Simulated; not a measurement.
Reactions of C$_{2}$H$_{8}$GeO (`[CH3][GeH2][CH2]O`).

Computed with an electronic-structure code on PBE0-D4/def2-TZVP structures; ΔE is electronic, products minus reactants. CCSD(T)/CBS adds triple-zeta CCSD(T) − MP2 to the extrapolated MP2 energy (def2 sets, frozen cores). This one scheme is used for every species, atoms too. For atomizations the MP2-based limit and the directly extrapolated one differ by several kJ/mol either way, and by 10 to 25 for some Ge, Se and Sn compounds, so smaller differences from it don't rank the levels. No spin–orbit coupling; open shells (•) take unrestricted orbitals. Spin–orbit coupling would lower the free atoms: a little for C, O; clearly for Ge. Bonds to Ge, Se, Ti are less sure, by a few kJ/mol each and by 10 to 20 or more in all where they break to atoms, as the def2 sets lack core-valence functions. Scalar relativity is left out up to krypton. One conformer a species, not always the lowest.

(1) Order these by ΔE at CCSD(T)/CBS, lowest first. (An estimate is asked.)
A. `[CH3][GeH2][CH2]O` + NH₃ → `[NH2][GeH2][CH2]O` + CH₄
B. `[CH3][GeH2][CH2]O` + `[OH][Ti]([F])([Cl])[SeH]` → `C[Se][Ti]([OH])([F])[Cl]` + `O[CH2][GeH3]`
C. `[CH3][GeH2][CH2]O` + H₂S → `[CH3][GeH2][CH2]S` + H₂O
D. `[CH3][GeH2][CH2]O` → `[CH3][GeH]` + CH₃OH
E. `[CH3][GeH2][CH2]O` + `C#COC` → `C#C[O][GeH2][CH3]` + `CCO`
F. `[CH3][GeH2][CH2]O` → 2 C• + Ge• + 8 H• + O•
G. `[CH3][GeH2][CH2]O` + `C[SiH2]O` → `C[SiH2][O][GeH2][CH3]` + CH₃OH
H. `[CH3][GeH2][CH2]O` + `BO` → `O[BH][GeH2][CH2]O` + CH₄

Largest T1 diagnostic: 0.023, for `[OH][Ti]([F])([Cl])[SeH]`.

Results:

(1) E (-132.3 kJ/mol), G (-73.1 kJ/mol), C (-63.2 kJ/mol), A (-28.5 kJ/mol), H (-7.1 kJ/mol), B (+30.8 kJ/mol), D (+137.4 kJ/mol), F (+4156.5 kJ/mol).

Wall-clock times of runs on species here (3 to 15 atoms): PBE0-D4/def2-TZVP relaxation (19 runs), 0.6 to 85 s each on 2 to 4 threads, plus one NVIDIA H100 GPU for 3 of the runs; PBE0-D4/def2-TZVP vibrational analysis (11 runs), 0.8 s to 2.2 min each on 2 to 4 threads. They ran on various AMD EPYC, Arm Neoverse and Intel Xeon processors (where recorded). Some hosts and some GPUs were shared, so the times are rough. The program was a development build.
